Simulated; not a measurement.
Reactions of FH₃NOSTa, SMILES `[NH2][Ta]([OH])([F])=[S]`.

Program: an electronic-structure code. Geometries: PBE0-D4/def2-TZVP. ΔE: electronic, gas phase. CCSD(T)/CBS is the MP2 limit (def2-TZVPP, def2-QZVPP) plus CCSD(T) − MP2 in def2-TZVPP, frozen cores. This one scheme is used for every species. def2 core potentials past Kr. For Ta outer-core shells are correlated without core-valence functions, which leaves a few kJ/mol of doubt a bond. One conformer a species, not always the lowest.

```
                                                             reaction  HF/CBS(def2) (eV)
  `[NH2][Ta]([OH])([F])=[S]` + CH₄ → `[CH3][Ta]([OH])([F])=[S]` + NH₃               1.16
`[NH2][Ta]([OH])([F])=[S]` + NH₃ → `[NH2][Ta]([NH2])([OH])=[S]` + H–F               1.03
   `[NH2][Ta]([OH])([F])=[S]` + H₂O → `[OH][Ta]([OH])([F])=[S]` + NH₃              -0.56
  `[NH2][Ta]([OH])([F])=[S]` + HCl → `[NH2][Ta]([F])(=[S])[Cl]` + H₂O              -0.16
 `[NH2][Ta]([OH])([F])=[S]` + HCl → `[NH2][Ta]([OH])(=[S])[Cl]` + H–F               0.17
 `[NH2][Ta]([OH])([F])=[S]` + H₂O → `[NH2][Ta]([OH])([OH])=[S]` + H–F               0.41
 `[NH2][Ta]([OH])([F])=[S]` + NH₃ → `[NH2][Ta]([NH2])([F])=[S]` + H₂O               0.61
```

**Question.** Give the CCSD(T)/CBS values in the same order. (Best estimate.)

**Answer.** Computed: 1.07, 0.84, -0.44, -0.26, 0.00, 0.33, 0.49 eV.

Largest T1 diagnostic: 0.020, for `[OH][Ta]([OH])([F])=[S]`.

Wall-clock times of runs on species here (2 to 10 atoms): CCSD(T)/def2-QZVPP single point (5 runs), 0.75 to 10 s each on 2 threads; PBE0-D4/def2-TZVP vibrational analysis (13 runs), 0.8 s to 16 min each on 2 to 4 threads, plus one NVIDIA H100 GPU for 2 of the runs. They ran on various AMD EPYC and Arm Neoverse processors (where recorded). Some hosts and some GPUs were shared, so the times are rough. The program was a development build.
